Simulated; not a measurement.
Reactions of `[SiH3][O][Al]([O][SiH3])[O][SiH3]`.

Computed with an electronic-structure code on PBE0-D4/def2-TZVP structures; ΔE is electronic, products minus reactants. CBS: MP2 limit from def2 TZ/QZ plus the TZ coupled-cluster correction, frozen cores. DFT in def2-TZVPP. Elements past krypton have def2 core potentials. For Ga, In, Mg, Sc, Sn outer-core shells are correlated without core-valence functions, which leaves a few kJ/mol of doubt a bond. Scalar relativity is left out up to krypton. One conformer a species, not always the lowest.

```csv
reaction,B2PLYP (kJ/mol),CCSD(T)/CBS(def2) (kJ/mol)
`[SiH3][O][Al]([O][SiH3])[O][SiH3]` + `[OH][Sn][OH]` → `[OH][Sn][O][SiH3]` + `[OH][Al]([O][SiH3])[O][SiH3]`,3,2
`[SiH3][O][Al]([O][SiH3])[O][SiH3]` + `NC(O)(F)F` → `OC(F)(F)N[SiH3]` + `[OH][Al]([O][SiH3])[O][SiH3]`,63,61
`[SiH3][O][Al]([O][SiH3])[O][SiH3]` + `[OH][Ga]([Cl])[Cl]` → `[SiH3][O][Ga]([Cl])[Cl]` + `[OH][Al]([O][SiH3])[O][SiH3]`,12,10
`[SiH3][O][Al]([O][SiH3])[O][SiH3]` + `CN[SiH](O)O` → `CN([SiH3])[SiH](O)O` + `[OH][Al]([O][SiH3])[O][SiH3]`,65,58
`[SiH3][O][Al]([O][SiH3])[O][SiH3]` + `[NH2][Sc]([OH])[O][SiH3]` → `[NH2][Sc]([O][SiH3])[O][SiH3]` + `[OH][Al]([O][SiH3])[O][SiH3]`,-3,-5
`[SiH3][O][Al]([O][SiH3])[O][SiH3]` + `OC1[SiH2]S1` → `[SiH3]OC1[SiH2]S1` + `[OH][Al]([O][SiH3])[O][SiH3]`,30,28
`[SiH3][O][Al]([O][SiH3])[O][SiH3]` + `C=C[SiH](O)O` → `O[SiH](O)/C=C/[SiH3]` + `[OH][Al]([O][SiH3])[O][SiH3]`,117,114
`[SiH3][O][Al]([O][SiH3])[O][SiH3]` + `C=C[SiH](C)O` → `C=C[SiH](C)O[SiH3]` + `[OH][Al]([O][SiH3])[O][SiH3]`,2,-1
`[SiH3][O][Al]([O][SiH3])[O][SiH3]` + `[OH][In]([SH])[Cl]` → `[SiH3][O][In]([SH])[Cl]` + `[OH][Al]([O][SiH3])[O][SiH3]`,10,6
`[SiH3][O][Al]([O][SiH3])[O][SiH3]` + `C[O][Mg][OH]` → `C[O][Mg][O][SiH3]` + `[OH][Al]([O][SiH3])[O][SiH3]`,-15,-18
```

Largest T1 diagnostic: 0.018, for `[OH][Sn][OH]`.

Wall times of runs on species here (5 to 16 atoms): PBE0-D4/def2-TZVPP single point (22 runs), 1.4 to 29 s each on 2 to 8 threads, plus one NVIDIA H100 GPU for 6 of the runs; PBE0-D4/def2-TZVP vibrational analysis (15 runs), 38 s to 7.6 min each on 2 to 8 threads, plus one NVIDIA H100 GPU for 4 of the runs. They ran on various AMD EPYC, Arm Neoverse and Intel Xeon processors (where recorded). Some hosts and some GPUs were shared, and the program was a development build.
